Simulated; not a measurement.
Computed with an electronic-structure code on PBE0-D4/def2-TZVP structures; ΔE is electronic, products minus reactants. CCSD(T)/CBS adds triple-zeta CCSD(T) − MP2 to the extrapolated MP2 energy (def2 sets, frozen cores). Functionals use def2-TZVPP. B3LYP here is the variant with VWN-RPA as its local correlation; programs differ in this. For Br outer-core shells are correlated without core-valence functions, which leaves a few kJ/mol of doubt a bond. Scalar relativity is left out up to krypton. One conformer a species, not always the lowest.

`[ZnH][O][SiH2]Br` + `CB(Cl)O[SiH3]` → `C[SiH2][O][ZnH]` + `[SiH3]OB(Cl)Br`  (redistribution)

| level | ΔE (kcal/mol) |
| --- | --- |
| r2SCAN-D4 | 13.3 |
| r2SCANh-D4 | 13.5 |
| PBE-QIDH | 13.2 |
| BLYP | 11.7 |
| B3LYP | 12.6 |
| MP2/def2-SVP | 11.5 |
| HF/def2-TZVPP | 15.5 |
| HF/CBS(def2) | 15.5 |

Task: What does CCSD(T)/CBS give? (Estimate.)

Result: the program gave: +13.3 kcal/mol. The listed levels differ from it by 0.0, 0.2, -0.1, -1.6, -0.7, -1.8, 2.2, 2.2 kcal/mol.

Largest T1 diagnostic among the species: 0.015.

From PBE to PBE0 (25 % exact exchange), in def2-TZVPP and without D4, ΔE moves by +1.0 kcal/mol. Leaving LDA and LC-ωPBE aside and taking each functional with its dispersion term where it has one, the values, not all of them listed here, spread over 2.3 kcal/mol, from BLYP-D4 to BHLYP-D4.

CCSD(T)/CBS has its own doubt, a few kJ/mol and more with outer-core shells, so smaller differences from it don't rank the levels.

Wall times of runs on species here (7 to 11 atoms): BLYP-D4/def2-TZVPP single point (4 runs), 2 to 3 s each on 2 to 4 threads; BHLYP-D4/def2-TZVPP single point (4 runs), 3.8 to 4.7 s each on 2 to 4 threads; CCSD(T)/def2-SVP single point (2 runs), 6 to 7.5 s each on 4 threads; CCSD(T)/def2-TZVPP single point (2 runs), 2.9 to 3.3 min each on 4 threads. They ran on AMD EPYC 7R13 or Arm Neoverse V1 (where recorded). Some hosts were shared, and the program was a development build.
